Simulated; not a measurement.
Computed with an electronic-structure code on PBE0-D4/def2-TZVP structures; ΔE is electronic, products minus reactants. CCSD(T)/CBS is the MP2 limit (def2-TZVPP, def2-QZVPP) plus CCSD(T) − MP2 in def2-TZVPP, frozen cores. DFT in def2-TZVPP. B3LYP here is the variant with VWN-RPA as its local correlation; programs differ in this. For As outer-core shells are correlated without core-valence functions, which leaves a few kJ/mol of doubt a bond. Scalar relativity is left out up to krypton. One conformer a species, not always the lowest.

`BC1O[AsH][SiH2]1` + `CC(O)F` → `BOC(C)F` + `C1O[AsH][SiH2]1`  (ligand exchange at a B–C bond)

`BC1O[AsH][SiH2]1`:

Z-matrix (Å, degrees):
```
Si
B 1 2.501
As 1 2.382 2 97.4
C 1 1.985 2 36.9 3 49.9
H 1 1.486 2 82.3 3 -116.4
H 1 1.484 2 124.2 3 135.4
H 2 1.200 1 99.8 3 -165.8
H 2 1.196 1 108.9 3 66.6
O 3 1.827 1 77.0 2 26.1
H 3 1.538 1 89.1 2 -71.1
H 4 1.096 1 104.1 2 119.9
```

`CC(O)F`:

Cartesian coordinates in Å:
```
C 0.444 0.916 -0.133
C -0.086 -0.487 -0.122
O -0.791 -0.696 1.042
F -0.931 -0.664 -1.212
H -0.384 1.615 -0.013
H 1.149 1.055 0.687
H 0.951 1.115 -1.078
H 0.708 -1.235 -0.253
H -1.060 -1.618 1.082
```

`BOC(C)F`:

```xyz
11

B     1.949   -0.270   -0.471
O     0.780   -0.578    0.124
C    -0.213    0.384    0.324
C    -1.568   -0.212    0.082
F    -0.122    0.797    1.629
H     2.753   -1.147   -0.567
H     2.133    0.841   -0.888
H    -0.010    1.262   -0.301
H    -2.341    0.527    0.295
H    -1.705   -1.077    0.731
H    -1.655   -0.529   -0.958
```

`C1O[AsH][SiH2]1`:

```xyz
9

C     0.857   -0.576    0.009
O     1.242    0.569    0.784
As   -0.134    1.771    0.664
Si   -1.032   -0.334    0.023
H     1.261   -0.505   -1.010
H     1.260   -1.482    0.471
H     0.067    2.130   -0.822
H    -1.734   -1.047    1.124
H    -1.788   -0.526   -1.245
```

```csv
level,ΔE (kcal/mol),difference from CCSD(T)/CBS
PBE-D4,-23.1,3.9
r2SCAN-D4,-25.0,2.0
PBE0-D4,-24.2,2.8
B3LYP-D4,-27.4,-0.4
ωB97X-V,-27.5,-0.5
ωB97M-V,-26.4,0.6
B2PLYP,-28.4,-1.4
PBE,-23.8,3.2
r2SCAN,-25.1,1.9
PBE0,-24.8,2.2
B3LYP,-28.6,-1.6
HF/def2-TZVPP,-33.6,-6.6
MP2/def2-TZVPP,-27.0,0.0
SCS-MP2/def2-TZVPP,-28.8,-1.8
CCSD/def2-TZVPP,-28.3,-1.3
CCSD(T)/def2-TZVPP,-27.4,-0.4
HF/def2-QZVPP,-33.9,-6.9
MP2/def2-QZVPP,-26.9,0.1
SCS-MP2/def2-QZVPP,-28.7,-1.7
HF/CBS(def2),-33.9,-6.9
MP2/CBS(def2),-26.6,0.4
CCSD/CBS(def2),-27.9,-0.9
CCSD(T)/CBS,-27.0,0
```

Largest T1 diagnostic among the species: 0.014.

The D4 term adds +1.2 kcal/mol with B3LYP and +0.6 kcal/mol with PBE0; it sums over pairs of atoms, weighted by their polarisabilities, and B3LYP, whose exchange is more repulsive, gets the larger term. In def2-TZVPP, CCSD(T) changes the Hartree–Fock value by +6.2 kcal/mol (the triples alone add +1.0 kcal/mol) and MP2 changes it by +6.6 kcal/mol.

CCSD(T)/CBS has its own doubt, a few kJ/mol and more with outer-core shells, so smaller differences from it don't rank the levels.

Wall-clock times of runs on species here (9 to 11 atoms): PBE-D4/def2-TZVPP single point (4 runs), 1.6 to 11 s each on 2 to 4 threads; r2SCAN-D4/def2-TZVPP single point (4 runs), 3 to 15 s each on 2 to 4 threads; wB97X-V/def2-TZVPP single point (4 runs), 4.7 to 18 s each on 2 to 4 threads; B97M-V/def2-TZVPP single point, 19 s on 2 threads; PBE0-D4/def2-TZVP relaxation (4 runs), 16 to 64 s each on 2 to 4 threads; PBE0-D4/def2-TZVP vibrational analysis, 3.9 min on 2 threads. They ran on various Arm Neoverse and Intel Xeon processors. The hosts were shared, and the program was a development build.
